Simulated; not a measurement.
Reactions of C₃H₄ (`C#CC`).

Program: an electronic-structure code. Geometries: PBE0-D4/def2-TZVP. ΔE: electronic, gas phase. CCSD(T)/CBS is the MP2 limit (def2-TZVPP, def2-QZVPP) plus CCSD(T) − MP2 in def2-TZVPP, frozen cores. Small cases extrapolate CCSD(T) itself. No spin–orbit coupling; open shells (•) take unrestricted orbitals. Spin–orbit coupling would lower the free atoms: a little for C. Each species was taken in one conformer, which may not be the lowest.

```
                                                   reaction  MP2/CBS(def2) (kcal/mol)  CCSD(T)/CBS(def2) (kcal/mol)
                     `C#CC` → acetylene + `[CH2]` (triplet)                     112.8                         108.9
                    `C#CC` + `BNCC` → `BN(C)CC` + acetylene                      12.4                          11.8
                `C#CC` + `C[SiH2]SS` → `C#CSS[SiH2]C` + CH₄                       0.0                           1.9
                                       `C#CC` → 3 C• + 4 H•                     716.8                         702.6
                 `C#CC` + `B[SiH2]C` → `B[SiH](C)C#C` + CH₄                     -17.1                         -16.2
`C#CC` + `[SiH3]S[SiH2]Cl` → `C[SiH2]S[SiH2]Cl` + acetylene                      -5.5                          -5.4
```

Largest T1 diagnostic: 0.013, for `C#C`.

Extrapolated directly: `C#CC` → acetylene + `[CH2]` (triplet); `C#CC` → 3 C• + 4 H•.

Wall times of runs on species here (3 to 15 atoms): PBE0-D4/def2-TZVPP single point (12 runs), 0.25 to 10 s each on 2 to 4 threads, plus one NVIDIA H100 GPU for one of the runs; PBE0-D4/def2-TZVP vibrational analysis (8 runs), 1.7 s to 17 min each on 2 to 4 threads. They ran on various AMD EPYC, Arm Neoverse and Intel Xeon processors (where recorded). Some hosts and some GPUs were shared, so the times are rough. The program was a development build.
